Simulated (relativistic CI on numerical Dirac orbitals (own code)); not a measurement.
# Electric-dipole transitions in Mc¹⁰⁵⁺

Calculated at this level of theory: Dirac-Coulomb-Breit CI, orbitals from a KLI potential per configuration, model QED, unscaled Slater integrals (own radial code, finite nucleus).

CI space (outside the closed core 1s2): 2s²2p⁶, 2s²2p⁵3s, 2s²2p⁵3p, 2s²2p⁵3d, 2s2p⁶3s, 2s²2p⁵4s, 2s²2p⁵4p, 2s²2p⁴3s², 2s2p⁶3p, 2s²2p⁵4d, 2s²2p⁵4f, 2s²2p⁴3s3p, 2s2p⁶3d, 2s²2p⁵5s, 2s²2p⁴3s3d, 2s²2p⁵5p, 2s²2p⁴3p², 2s²2p⁵5d, 2s²2p⁵5f, 2s²2p⁵5g, 2s²2p⁴3p3d, 2s²2p⁴3d², 2s2p⁵3s², 2s2p⁶4s, 2s2p⁵3s3p, 2s2p⁶4p, 2s2p⁶4d, 2s2p⁶4f, 2s2p⁵3s3d, 2s2p⁵3p², 2s2p⁵3p3d, 2s2p⁶5s, 2s2p⁶5p, 2s2p⁶5d, 2s2p⁶5f, 2s2p⁶5g. Levels of other configurations are missing.

```tsv
λ vac (nm)	Lower	Upper	A (s⁻¹)	gf	Branching (%)
0.05138	2s²2p⁵3s ³P°2 [2]	2s²2p⁴3s3d ³D3 [158]	5.36e+15	1.49e+00	n/a
0.05153	2s²2p⁵3s ¹P°1 [3]	2s²2p⁴3s3d ¹D2 [157]	9.90e+15	1.97e+00	n/a
0.05154	2s²2p⁵3s ³P°2 [2]	2s²2p⁴3s3d ³P2 [155]	1.08e+16	2.14e+00	n/a
0.05156	2s²2p⁵3s ³P°2 [2]	2s²2p⁴3s3d ³D3 [154]	1.15e+16	3.22e+00	n/a
0.05157	2s²2p⁵3p ³D2 [4]	2s²2p⁴3p3d ³F°3 [172]	1.15e+16	3.20e+00	n/a
0.05188	2s²2p⁶ ¹S0 [1]	2s²2p⁵3d ¹P°1 [17]	1.74e+16	2.11e+00	100.0
0.14560	2s²2p⁵3p ³D3 [6]	2s²2p⁵4d ³F°4 [30]	8.60e+14	2.46e+00	98.5
0.14976	2s²2p⁵3d ³F°3 [11]	2s²2p⁵4f ³G4 [34]	1.77e+15	5.36e+00	92.6
0.15004	2s²2p⁵3d ³D°2 [13]	2s²2p⁵4f ³F3 [37]	1.41e+15	3.34e+00	73.9
0.15979	2s²2p⁵3d ³F°4 [14]	2s²2p⁵4f ³G5 [38]	1.76e+15	7.39e+00	99.3
0.16002	2s²2p⁵3d ¹D°2 [15]	2s²2p⁵4f ¹F3 [40]	1.43e+15	3.85e+00	81.2
0.16033	2s²2p⁵3d ³D°3 [16]	2s²2p⁵4f ³F4 [41]	1.56e+15	5.41e+00	88.5
0.31593	2s²2p⁵3p ³D2 [4]	2s²2p⁵3d ³F°3 [11]	1.55e+14	1.62e+00	99.9
0.31649	2s²2p⁵3s ³P°2 [2]	2s²2p⁵3p ³D3 [6]	2.04e+14	2.14e+00	99.9
0.34117	2s²2p⁵4d ³F°4 [30]	2s²2p⁵5f ³G5 [70]	3.25e+14	6.24e+00	35.2
0.34557	2s²2p⁵4f ³G4 [34]	2s²2p⁵5g ³H°5 [74]	5.36e+14	1.06e+01	93.6
0.34607	2s²2p⁵4f ³F3 [37]	2s²2p⁵5g ³G°4 [77]	4.77e+14	7.71e+00	83.5
0.35419	2s²2p⁵4f ³G5 [38]	2s²2p⁵5g ³H°6 [78]	5.37e+14	1.31e+01	96.9
0.35457	2s²2p⁵4f ¹F3 [40]	2s²2p⁵5g ¹G°4 [80]	4.78e+14	8.11e+00	86.4
0.35471	2s²2p⁵4f ³F4 [41]	2s²2p⁵5g ³G°5 [81]	5.00e+14	1.04e+01	90.4
```

Terms are leading LS components. Brackets give the number of a level in order of energy, since labels repeat. The list gives strong lines, with weight on those to low levels, without lines whose two gauges differ by over a factor of 2.5, among the lowest 195 of 838 levels, so that lines to higher ones, which can be the strongest, are missing. Levels whose partners in the same complex of configurations lie outside the list can be far off, and so can their lines. Rates are taken at the computed energies, electric ones in the length gauge.

At this charge energies of transitions that change n are usually good to better than 1 %, and those within a shell (Δn = 0) to a few per cent.

LS names give the leading component of a level, which can be under half, so a name can repeat, a term be missing and a line seem to break the LS rules.

Timing: the calculation behind this took 3 s of wall time on one thread (processor not recorded).
